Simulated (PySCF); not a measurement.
CH7FGeSi (SMILES F[SiH2][CH2][GeH3]), singlet, geometry from GFN2-xTB. Base run: PBE/6-31G, polarisability in PySCF.

Here is a job for PySCF.
```python
from pyscf import gto, scf, dft
from pyscf.prop import polarizability

mol = gto.Mole()
mol.atom = '''
    Si    1.585085    0.225174    0.578589
    F     3.020567   -0.333376    0.093939
    C     0.295058   -0.495215   -0.602839
    Ge   -1.531551    0.077527   -0.168682
    H     1.696380    1.673252    0.473441
    H     1.436527   -0.267715    1.940707
    H     0.338085   -1.584703   -0.577727
    H     0.523855   -0.197103   -1.626678
    H    -1.671783    1.564869   -0.232197
    H    -1.927277   -0.343528    1.210448
    H    -2.532789   -0.506696   -1.118839
'''
mol.basis = '6-31g'
mol.charge = 0
mol.spin = 0
mol.verbose = 3
mol.build()

mf = dft.RKS(mol)
mf.xc = 'pbe'
mf.kernel()
alpha = mf.Polarizability().polarizability()[2, 2]
print('alpha_zz =', alpha)
```

Each row names what was changed in the base input (with any setting that the change needs).

```json
[
 {"change": "base", "alpha_zz (bohr³)": "50.90", "basis functions": "72", "core-seconds (rough)": "10"},
 {"change": "functional = camb3lyp", "alpha_zz (bohr³)": "49.38", "basis functions": "72", "core-seconds (rough)": "30"},
 {"change": "finite field (a.u.) = 0.001; conv_tol = 1e-6", "alpha_zz (bohr³)": "50.90", "basis functions": "72", "core-seconds (rough)": "8"},
 {"change": "finite field (a.u.) = 2e-4; conv_tol = 1e-6", "alpha_zz (bohr³)": "37.46", "basis functions": "72", "core-seconds (rough)": "7"},
 {"change": "basis = cc-pVDZ", "alpha_zz (bohr³)": "57.46", "basis functions": "108", "core-seconds (rough)": "20"},
 {"change": "basis = 6-31G*", "alpha_zz (bohr³)": "…", "basis functions": "…", "core-seconds (rough)": "20"},
 {"change": "basis = STO-3G", "alpha_zz (bohr³)": "…", "basis functions": "…", "core-seconds (rough)": "6"},
 {"change": "finite field (a.u.) = 0.05; conv_tol = 1e-11", "alpha_zz (bohr³)": "51.44", "basis functions": "72", "core-seconds (rough)": "10"},
 {"change": "finite field (a.u.) = 0.001; conv_tol = 1e-11", "alpha_zz (bohr³)": "50.90", "basis functions": "72", "core-seconds (rough)": "10"},
 {"change": "functional = lda,vwn", "alpha_zz (bohr³)": "51.65", "basis functions": "72", "core-seconds (rough)": "6"},
 {"change": "functional = hf", "alpha_zz (bohr³)": "47.63", "basis functions": "72", "core-seconds (rough)": "1"},
 {"change": "finite field (a.u.) = 2e-4; conv_tol = 1e-11", "alpha_zz (bohr³)": "50.90", "basis functions": "72", "core-seconds (rough)": "10"}
]
```

**Question.** Some entries are withheld; supply them.

**Answer.** 
- basis = 6-31G*, alpha_zz (bohr³): 52.39
- basis = 6-31G*, basis functions: 92
- basis = STO-3G, alpha_zz (bohr³): 25.77
- basis = STO-3G, basis functions: 44

Finite-field rows take the second difference of the energy in a field along z; a small field with loose convergence shows SCF noise divided by the square of the field, and a large one adds hyperpolarisability.
